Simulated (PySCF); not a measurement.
**Correlation energy of No (nobelium, neutral)**

[Rn] 5f13 6d1 7s2, one real determinant (an excited configuration). All numbers are calculated (PySCF 2.14, the spin-free X2C one-electron Hamiltonian (Gaussian nucleus), in cc-pVDZ-X2C (9s8p6d4f1g, 100 functions)). Frozen: [Xe] 4f14 5d10; 24 electrons correlated.

MP2 pair energies summed by pair of shells (mhartree):

```csv
pair,energy,share (%)
5f-5f,-401.16,41.7
5f-6p,-275.74,28.7
6p-6p,-89.05,9.3
5f-6s,-50.90,5.3
6p-7s,-30.57,3.2
5f-7s,-26.20,2.7
6s-6p,-20.73,2.2
6p-6d,-16.85,1.8
5f-6d,-16.74,1.7
7s-7s,-15.78,1.6
6d-7s,-12.35,1.3
6s-6s,-3.71,0.4
6s-6d,-1.28,0.1
6s-7s,-1.18,0.1
```

Total MP2 correlation energy: -962.23 mhartree.

Same-spin part -368.04 and opposite-spin part -594.19 mhartree; SCS-MP2 scales them by 1/3 and 6/5 to -835.71 mhartree.

The reference is one real determinant that mixes LS terms of this configuration.
